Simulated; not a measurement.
The numbers below are computed, except where a source is named.
All-electron atom: the einsteinium ion Es14+ in [Hg] 5f4 6p1 (the NIST ground configuration). Level of theory: Dirac Kohn-Sham, exchange-only PBE, spin-unpolarised, spherical densities, finite nucleus; open shells fill j = l - 1/2 first; Fermi nuclear charge, rms radius 5.85 fm (estimated from 0.836 A^(1/3) + 0.57 fm) (a radial shooting solver on a logarithmic mesh with Libxc functionals).

Normalised radial functions P(r) = r R(r) (large component), r in bohr:

r	6s1/2	6p3/2
0.002442	0.1576	0.0110
0.00282	0.1649	0.0141
0.00323	0.1704	0.0178
0.003731	0.1743	0.0227
0.004309	0.1756	0.0288
0.004976	0.1734	0.0365
0.005701	0.1674	0.0452
0.006584	0.1561	0.0565
0.007604	0.1387	0.0700
0.008781	0.1145	0.0860
0.01014	0.0828	0.1046
0.01162	0.0458	0.1244
0.01342	-0.0002	0.1474
0.0155	-0.0521	0.1716
0.0179	-0.1073	0.1956
0.02067	-0.1617	0.2172
0.02368	-0.2074	0.2328
0.02735	-0.2432	0.2406
0.03158	-0.2583	0.2349
0.03648	-0.2450	0.2114
0.04212	-0.1974	0.1662
0.04826	-0.1197	0.1019
0.05574	-0.0073	0.0128
0.06437	0.1227	-0.0909
0.07434	0.2474	-0.1956
0.08585	0.3367	-0.2818
0.09836	0.3603	-0.3250
0.1136	0.2991	-0.3096
0.1312	0.1460	-0.2192
0.1515	-0.0732	-0.0592
0.175	-0.3019	0.1409
0.2005	-0.4577	0.3202
0.2315	-0.4897	0.4396
0.2674	-0.3474	0.4329
0.3088	-0.0524	0.2774
0.3566	0.3079	0.0007
0.4086	0.5907	-0.3016
0.4718	0.7078	-0.5605
0.5449	0.5670	-0.6538
0.6293	0.1870	-0.5226
0.721	-0.2929	-0.2063
0.8327	-0.7786	0.2469
0.9616	-1.1006	0.6913
1.111	-1.1844	0.9994
1.283	-1.0465	1.0960
1.469	-0.7922	0.9960
1.697	-0.4983	0.7574
1.96	-0.2606	0.4816
2.263	-0.1109	0.2522
2.614	-0.0375	0.1066
2.995	-0.0106	0.0380
3.459	-0.0021	0.0098
3.994	-0.0003	0.0019

6s1/2: eigenvalue -280.43 eV, 5 radial nodes at r = 0.0134, 0.0562, 0.145, 0.315, 0.665 bohr, <r> = 1.12 bohr, 90 % of the charge inside 1.55 bohr. 6p3/2 (empty): eigenvalue -226.14 eV, 4 radial nodes at r = 0.0568, 0.158, 0.357, 0.772 bohr, <r> = 1.30 bohr, 90 % of the charge inside 1.81 bohr.

Cost: the run behind this took 0.18 s of wall time on one thread (processor not recorded).
